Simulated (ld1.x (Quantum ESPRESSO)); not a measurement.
**Before and after: TM potential for americium**

* Element: americium (Am)
* Generator: ld1.x (Quantum ESPRESSO) 7.5
* Type: norm-conserving Troullier–Martins (Kleinman–Bylander form)
* Functional: PBE
* Relativity: fully relativistic
* Frozen core: [Xe] 4f14 5d10 5f7
* Valence charge: 10
* Reference configuration: 6s2 6p6 6d0 7s2 7p0
* Partial waves: 6p (bound): rc 1.95 bohr; 6d (bound, empty): rc 4.05 bohr; 6s (bound): rc 1.35 bohr
* Local potential: the s channel
* Core correction: none

Open shells are filled in proportion to 2j + 1 (rel_dist='average').

Occupied shells without a wave of their own: 7s. They enter only through the test configuration that unscreens the potential.

All-electron outer shells of the reference configuration (PBE, scalar-relativistic, ld1.x):

```json
{"shell": "5d", "level (eV)": "-111.16", "outermost node (bohr)": "0.41", "outermost maximum (bohr)": "0.75"}
{"shell": "6s", "level (eV)": "-50.82", "outermost node (bohr)": "0.73", "outermost maximum (bohr)": "1.26"}
{"shell": "6p", "level (eV)": "-22.86", "outermost node (bohr)": "0.83", "outermost maximum (bohr)": "1.52"}
{"shell": "7s", "level (eV)": "-3.88", "outermost node (bohr)": "1.66", "outermost maximum (bohr)": "3.43"}
{"shell": "5f", "level (eV)": "-2.53", "outermost node (bohr)": "0.41", "outermost maximum (bohr)": "0.96"}
{"shell": "6d", "level (eV)": "-1.18", "outermost node (bohr)": "1.01", "outermost maximum (bohr)": "2.45"}
{"shell": "7p", "level (eV)": "-0.94", "outermost node (bohr)": "2.15", "outermost maximum (bohr)": "5.12"}
```

Change: core correction a·sin(br)/r model core inside 1.58 bohr (7s counted twice).

Cutoffs: the cutoffs (Ry, on a coarse ladder) from which the occupation-weighted sum of valence levels, in a spherical-Bessel basis at the reference potential, stays within 10 and 1 mRy of its value at 400 Ry; they do not see the model core or the augmentation charge, which bear on the density cutoff. Errors are all-electron minus pseudo energies relative to the spin-unpolarised reference configuration.

What does the change do?

Of the 7 tests that both files solve, the error grows in 7 and shrinks in 0 by more than 15 % and 0.3 meV (median size 95.5 → 294.6 meV); neither file shows a bound ghost at the reference potential, the only one tested. In the changed file ld1.x takes every shell without a wave as core, so the model core holds the 7s electrons as well and exchange and correlation see them twice. This cancels in the reference configuration, but the file is broken for other ones, and its errors say nothing about a proper core correction. A model core, the more so a compact one, raises the density cutoff, which this test does not measure.

```csv
quantity,base,changed
bound ghosts,none,none
"largest miss of a reference level, eV",0.06,0.06
"error for 6s2 6p6 6d0 7s1 7p0, meV [ΔE 6.41 eV]",-95,-237
"error for 6s2 6p6 6d0 7s0 7p0, meV [ΔE 18.30 eV]",-274,-881
"error for 6s2 6p6 6d0 7s1.5 7p0, meV [ΔE 2.56 eV]",-38,-71
"error for 6s2 6p6 6d0 7s0 7p1, meV [ΔE 10.32 eV]",-186,-357
"error for 6s2 6p6 6d0 7s0 7p2, meV [ΔE 6.24 eV]",-105,-295
"error for 6s2 6p6 6d1 7s0 7p0, meV [ΔE 8.78 eV]",-95,-339
"error for 6s2 6p6 6d1 7s1 7p0, meV [ΔE 2.70 eV]",-50,-67
s: phases at 4.38 bohr within 0.05 rad from the reference energy up to (Ry; the scan ends near 5),1.2,1.2
p1/2: phases at 4.38 bohr within 0.05 rad from the reference energy up to (Ry; the scan ends near 5),1.9,1.9
p3/2: phases at 4.38 bohr within 0.05 rad from the reference energy up to (Ry; the scan ends near 5),2.2,2.2
d3/2: phases at 4.38 bohr within 0.05 rad from the reference energy up to (Ry; the scan ends near 5),0.9,0.9
d5/2: phases at 4.38 bohr within 0.05 rad from the reference energy up to (Ry; the scan ends near 5),3.9,3.9
```

Base: The 7s level has no wave, so the channel is fitted at the deeper level alone: the likely source of the large errors. Changed file: These tests converged, but a pseudo level misses the all-electron one widely, so the file describes the atom poorly there or has found another state: 6s2 6p6 6d0 7s1 7p0: empty 7p by 3.0 eV; 6s2 6p6 6d0 7s0 7p0: empty 7p by 4.4 eV; 6s2 6p6 6d1 7s0 7p0: empty 7p by 2.8 eV.

The phases are scanned on a grid, which can step over a narrow ghost, so a range of agreement may be shorter than given.

Cost: of two timed runs behind this, the shorter needed 3.1 s of wall time and the longer 4.2 s, on one thread (processor not recorded).
